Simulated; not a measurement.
Dispersion coefficients C6 (hartree bohr^6) between ground-configuration atoms and ions, from the Casimir-Polder integral (3/pi) of alpha_A(iw) alpha_B(iw). Method: non-relativistic Kohn-Sham, LB94 model potential, spin-polarised, spherical densities, point nucleus; open shells are filled with parallel spins first (spin-orbit coupling, left out, can overturn this in heavy ions); computed with a radial shooting solver on a logarithmic mesh with Libxc functionals. Response by self-consistent Sternheimer equations with the Hartree and adiabatic LDA kernel. For heavy and open-shell atoms this level of theory can miss by tens of per cent.

\begin{tabular}{lrrrrrrr}
C6 & Bi2+ & I & Rn2+ & Re3+ & Ra3+ & Cm & Ni3+ \\ \hline
Bi2+ & 131.4 &  &  &  &  &  &  \\
I & 209.6 & 340.0 &  &  &  &  &  \\
Rn2+ & 136.8 & 216.7 & 143.6 &  &  &  &  \\
Re3+ & 65.88 & 101.2 & 70.01 & 35.99 &  &  &  \\
Ra3+ & 106.7 & 166.6 & 112.9 & 56.46 & 89.92 &  &  \\
Cm & 497.9 & 835.2 & 492.5 & 215.1 & 363.1 & 2660 &  \\
Ni3+ & 19.75 & 29.30 & 21.15 & 11.46 & 17.47 & 58.79 & 3.858 \\
\end{tabular}

Static polarisabilities (bohr^3): Bi2+ ([Hg] 6p1) 18.12, I ([Kr] 4d10 5s2 5p5) 31.78, Rn2+ ([Hg] 6p4) 16.68, Re3+ ([Xe] 4f14 5d4) 6.587, Ra3+ ([Hg] 6p5) 11.54, Cm ([Rn] 5f7 6d1 7s2) 164.5, Ni3+ ([Ar] 3d7) 1.625. The combination rule 2 Ca Cb / ((alpha_b/alpha_a) Ca + (alpha_a/alpha_b) Cb) gives 795.4 for I-Cm, against 835.2 from the integral.

Cost: 7 timed runs behind this took 0.51 to 4.2 s of wall time each (median 1.6 s), on one thread (processor not recorded).
